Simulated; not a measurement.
Results of a calculation; reference values are marked as such.
Exchange energies: the exact (Fock) value of the Kohn-Sham orbitals and density-functional approximations, as 100 (|E| - |E exact|)/|E exact|, negative where the magnitude is too small. Species: Rg [Rn] 5f14 6d10 7s1; Ru21+ [Ar] 3d5; Cs+ [Xe]; Li2+ 1s1; Mo [Kr] 4d5 5s1. Code: a radial shooting solver on a logarithmic mesh with Libxc functionals. Model: non-relativistic Kohn-Sham, exchange-only B88, spin-polarised, spherical densities, point nucleus. Every spin shell is full or empty, so the densities are truly spherical. Functionals are evaluated on that one density, not self-consistently.

| functional | Rg | Ru21+ | Cs+ | Li2+ | Mo |
|---|---|---|---|---|---|
| exact (hartree) | -586.847 | -105.865 | -183.925 | -0.932651 | -119.752 |
| LDA | -3.29 | -6.07 | -4.69 | -14.17 | -5.17 |
| PBE | -0.35 | -0.61 | -0.44 | -1.96 | -0.39 |
| PBEsol | -1.59 | -2.81 | -2.21 | -6.23 | -2.36 |
| revPBE | -0.29 | -0.34 | -0.31 | -0.49 | -0.22 |
| RPBE | -0.26 | -0.27 | -0.26 | -0.27 | -0.16 |
| PW91 | +0.01 | -0.19 | -0.02 | -1.66 | +0.04 |
| PW86 | -0.52 | -0.14 | -0.25 | -0.20 | -0.04 |
| OPTX | +2.24 | +0.79 | +1.30 | -0.51 | +1.08 |
| SOGGA | -1.60 | -2.84 | -2.22 | -6.45 | -2.38 |
| B86b | -0.05 | -0.11 | -0.03 | -1.01 | +0.07 |
| G96 | +0.45 | +0.22 | +0.35 | -0.31 | +0.38 |
| TPSS | -0.52 | -0.22 | -0.34 | +0.07 | -0.16 |
| revTPSS | -0.90 | -0.91 | -0.94 | +0.06 | -0.83 |
| MS2 | -0.70 | -0.50 | -0.62 | +0.09 | -0.47 |
| TASK | -1.62 | -2.34 | -2.20 | +0.07 | -2.30 |

Time and hardware: 5 timed runs behind this took 0.05 to 0.38 s of wall time each (median 0.19 s), on one thread (processor not recorded).
